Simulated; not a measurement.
The input (input.yaml):

```yaml
crystal:
  periodic: [false, false, false]
  atoms:
    - { symbol: C, position_ang: [0.480132, -1.735324, -0.923043] }
    - { symbol: C, position_ang: [0.756621, -0.252185, -0.657141] }
    - { symbol: C, position_ang: [2.067371, 0.299944, -1.22676] }
    - { symbol: C, position_ang: [-0.098152, 0.570488, 0.018145] }
    - { symbol: "N", position_ang: [-1.395322, 0.252429, 0.521791] }
    - { symbol: Si, position_ang: [-2.074618, 1.092785, 1.928292] }
    - { symbol: H, position_ang: [-0.354705, -2.122848, -0.307766] }
    - { symbol: H, position_ang: [0.223177, -1.919531, -1.987995] }
    - { symbol: H, position_ang: [1.378032, -2.345491, -0.695842] }
    - { symbol: H, position_ang: [2.190921, 1.36904, -0.972481] }
    - { symbol: H, position_ang: [2.943317, -0.254715, -0.829373] }
    - { symbol: H, position_ang: [2.099879, 0.20416, -2.332928] }
    - { symbol: H, position_ang: [0.18013, 1.630617, 0.170945] }
    - { symbol: H, position_ang: [-1.606699, -0.772122, 0.435838] }
    - { symbol: H, position_ang: [-1.837457, 2.514506, 1.733447] }
    - { symbol: H, position_ang: [-3.497936, 0.790337, 1.969014] }
    - { symbol: H, position_ang: [-1.473491, 0.677408, 3.196058] }
basis:
  gaussian: { orbitals: STO-3G }
hamiltonian:
  xc: pbe
md:
  timestep: 0.5
  n_steps: 300
  ensemble: nve
  temperature: 300.0
  initial_velocities: maxwell_boltzmann
  seed: 161075
scf:
  lower_state_search: "off"
```

Command:

```bash
$ dft run input.yaml --threads 1 --pin off --max-ram 2048MiB --backend cpu --events-out ev --progress --plain --runs-dir out
```

Hardware: 1 thread of Arm Neoverse V1, on a shared host.

Task: Roughly how long does this run take, and how much memory?

Result: 15 min, with a peak of 0.09 GiB, for 301 ionic steps.
